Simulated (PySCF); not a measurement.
C3H10N (SMILES C[NH+](C)C), charge +1, singlet, geometry from GFN2-xTB.

PySCF was given this input:
```python
from pyscf import gto, scf, dft, tdscf

mol = gto.M(
    atom='''
N    -0.00145735   -0.00078979    0.34907080
C    -0.00683148    1.40360564   -0.09889597
C     1.21940542   -0.69518278   -0.09852509
C    -1.21129590   -0.70773025   -0.10870151
H    -0.00247043    1.44135056   -1.18709760
H     0.87339726    1.92496286    0.27271406
H    -0.89547623    1.91583180    0.26530846
H     1.25459564   -0.71020410   -1.18671739
H     1.22922597   -1.72074149    0.26595109
H     2.10574056   -0.18427709    0.27308679
H    -1.23721663   -0.72306702   -1.19714967
H    -2.10593863   -0.20601809    0.25545409
H    -1.21357974   -1.73335144    0.25572399
H    -0.00574458   -0.00311317    1.37596602
''',
    basis='6-31g',
    charge=1,
    verbose=4,
)

mf = dft.RKS(mol)
mf.xc = 'pbe'
mf.kernel()
td = mf.TDDFT()
td.nstates = 5
td.kernel()
td.analyze()
```

Task: Give the HOMO-LUMO gap at the level PySCF with PBE/6-31G, TDDFT.

Result: 9.90 eV

Task: What is the computed number of basis functions (PBE/6-31G, TDDFT)?

Result: 56

Task: Estimate the total energy that PBE/6-31G, TDDFT returns for this input.

Result: -174.553757 Ha

Task: What nuclear repulsion energy does PBE/6-31G, TDDFT give?

Result: 147.8988 Eh

Task: What lowest excitation energy found does PBE/6-31G, TDDFT give?

Result: 9.93 eV

Task: Give the excitation energies found at the level PBE/6-31G, TDDFT.

Result: 9.93, 10.20, 10.20, 10.33, 10.82 eV

Task: Roughly what does it cost on one core?

Result: very roughly 30 core-seconds.
